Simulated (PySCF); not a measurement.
Match each property card to its molecule.

Structures:
1. `C=C/C=C\C[CH]N` [radical]
2. `C=C(C)[C@@H]1C=C(OC)C[SiH2]1`
3. `FCC1=C(C2CCCC2)C1`

Card P (geometry GFN2-xTB):
- Rotational constants A, B, C: 3.851, 1.766, 1.305 GHz
- Largest isotropic hyperfine couplings (means over sets of like nuclei) (unrestricted B3LYP/pcH-1): 13C +86.8, 13C +75.6, 1H -52.8, 1H +34.2 (×2), 13C -30.5 MHz
- Isotropic g value (unrestricted B3LYP/pcH-1, mean-field spin–orbit): 2.00270
- Point group: C1

Card Q (geometry GFN2-xTB):
* Rotational constants A, B, C: 1.700, 0.797, 0.629 GHz
* 13C chemical shifts (computed TMS as zero) by class (GIAO PBE0/pcSseg-1): 169.4 (1 C), 157.7 (1 C), 112.4 (1 C), 105.0 (1 C), 56.9 (1 C), 40.8 (1 C), 23.7 (1 C), 18.6 (1 C) ppm
* Isotropic shieldings of nuclei other than C and H, by class (GIAO PBE0/pcSseg-1): 216 (1 O), 379 (1 Si) ppm
* Point group: C1

Card R (geometry GFN2-xTB):
* Rotational constants A, B, C: 2.283, 0.780, 0.624 GHz
* Point group: C1
* Dipole moment (PBE0/pcSseg-1): 1.00 D
* Isotropic shieldings of nuclei other than C and H, by class (GIAO PBE0/pcSseg-1): 422 (1 F) ppm

All species are isolated and taken at one optimised geometry, non-relativistic unless stated; the electronic structure was computed with PySCF and density fitting. Hyperfine couplings of like nuclei are means over topologically equivalent atoms, whose single values can differ widely in one geometry; on GFN2-xTB geometries they can lie far from the values at a DFT minimum. NMR classes are plain means over equivalent atoms (diastereotopic ones count apart unless rotation or inversion swaps them), as if these changed places fast.

**Question.** Which card belongs to which structure?

**Answer.** P = 1, Q = 2, R = 3. What ties each card to its structure:
- 1 (card P), C6H10N, monoisotopic mass 96.1 u, 7 heavy atoms: an asymmetric top with C = 1.305 GHz, the highest such constant on the cards; an open shell with its largest isotropic coupling to 13C.
- 2 (card Q), C8H14OSi, monoisotopic mass 154.1 u, 10 heavy atoms: 8 C in 8 classes; the least shielded carbon (169.4 ppm) is a vinylic carbon bearing oxygen; an asymmetric top with C = 0.629 GHz.
- 3 (card R), C9H13F, monoisotopic mass 140.1 u, 10 heavy atoms: an asymmetric top with C = 0.624 GHz, the lowest such constant on the cards; dipole 1.00 D.

Cost: 3 timed runs behind this (inputs of 17 to 24 atoms) needed 32 s to 2.4 min of wall time each, on one thread of various AMD EPYC and Arm Neoverse processors. The hosts were shared with other jobs.
